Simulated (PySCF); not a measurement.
Cost against size for one kind of job: PBE0-D3(BJ)/def2-SVP geometry optimisation, gas phase in PySCF 2.14.0; work: geometry optimisation from a GFN2-xTB start shaken at random. Hardware: Arm Neoverse V1, one thread, no GPU, on a shared host. The host was shared with other jobs, so the times are rough. Peak memory is the resident size of the whole Python process, interpreter and libraries included.

```tsv
species (SMILES)	atoms	electrons	basis functions	SCF cycles	gradient evaluations	wall time	peak memory
O=C=CO	6	30	66	68	9	10 s	0.29 GiB
[H]/N=C\C#C	7	28	71	67	9	?	?
[C-]#[N+]C=C	7	28	71	61	8	11 s	0.31 GiB
NB(N)Br	8	58	94	35	6	17 s	0.37 GiB
[NH3]->[Ti](<-[NH3])([F])([F])([F])[F]	13	78	145	86	11	2.2 min	0.57 GiB
C=[CH][GeH]1[CH2]C[CH2]1	16	72	152	63	10	1.7 min	0.60 GiB
[F][Ge]([F])([F])([F])(<-[PH3])<-[PH3]	13	104	154	55	8	1.9 min	0.64 GiB
O=[C](O)[GeH]1[CH2]C[CH2]1	15	80	156	83	12	2.4 min	0.63 GiB
```

Problem. Estimate the withheld figures.

Solution. `[H]/N=C\C#C`: 11 s, 0.31 GiB.

Problem. With all rows, how does the wall time grow with the number of basis functions N?

Solution. A straight line through log(time) against log(N) has slope 3.2 between N = 66 and 156, and the rows scatter about it by a factor of about 1.3 (standard error of the fit). This is a fit to these rows, whose iteration counts differ, not the method's formal scaling.
